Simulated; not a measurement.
Reactions of CH$_{3}$GaOS (`O=C[S][GaH2]`).

Calculated with an electronic-structure code (gas phase, PBE0-D4/def2-TZVP geometries, no zero-point term in ΔE). CCSD(T)/CBS is the MP2 limit (def2-TZVPP, def2-QZVPP) plus CCSD(T) − MP2 in def2-TZVPP, frozen cores. This one scheme is used for every species, atoms too. DFT in def2-TZVPP. No spin–orbit coupling; open shells (•) take unrestricted orbitals. Spin–orbit coupling would lower the free atoms: a little for C, O, S; clearly for Ga. For Ga outer-core shells are correlated without core-valence functions, so the limit isn't a true one: a few kJ/mol of doubt a bond, and 10 to 20 or more in all where bonds break to atoms. Scalar relativity is left out up to krypton. One conformer a species, not always the lowest. Close contacts that the SMILES don't draw, and that count in the energies: Ga···S 2.70 Å in `N[SiH](S)[GaH2]`.

```
                                                       reaction  PBE-D4 (kJ/mol)  CCSD(T)/CBS(def2) (kJ/mol)
                     `O=C[S][GaH2]` → C• + Ga• + 3 H• + O• + S•             2393                        2318
                          `O=C[S][GaH2]` → `[OH][Ga]1[CH2][S]1`               -4                         -30
       `O=C[S][GaH2]` + `C[SiH3]` → `C[SiH2]C=O` + `[SH][GaH2]`               25                          12
`O=C[S][GaH2]` + `C=CC[SiH3]` → `C=C[CH2][GaH2]` + `O=CS[SiH3]`               29                          31
    `O=C[S][GaH2]` + `C[SiH](N)S` → `N[SiH](S)[GaH2]` + `CSC=O`               97                         121
            `O=C[S][GaH2]` + `BC=C` → `[BH2][GaH2]` + `C=CSC=O`              147                         162
                              `O=C[S][GaH2]` → `O=[C](S)[GaH2]`              104                         108
                              `O=C[S][GaH2]` → `C1[O][GaH][S]1`              -44                         -61
                   `O=C[S][GaH2]` + NH₃ → `NC=O` + `[SH][GaH2]`              -42                         -40
                             `O=C[S][GaH2]` → `[OH][GaH][CH]=S`               61                          26
```

Largest T1 diagnostic: 0.017, for `O=[C](S)[GaH2]`.

Wall-clock times of runs on species here (4 to 12 atoms): PBE-D4/def2-TZVPP single point (19 runs), 0.35 to 4.7 s each on 2 to 4 threads; MP2/def2-QZVPP single point (15 runs), 6.5 to 39 s each on 2 to 4 threads, plus one NVIDIA H100 GPU for one of the runs; PBE0-D4/def2-TZVP relaxation (19 runs), 1.9 s to 2 min each on 2 to 4 threads, plus one NVIDIA H100 GPU for one of the runs; PBE0-D4/def2-TZVP vibrational analysis (18 runs), 7 s to 3.2 min each on 2 to 4 threads, plus one NVIDIA H100 GPU for one of the runs. They ran on various AMD EPYC, Arm Neoverse and Intel Xeon processors (where recorded). Some hosts and some GPUs were shared, so the times are rough. The program was a development build.
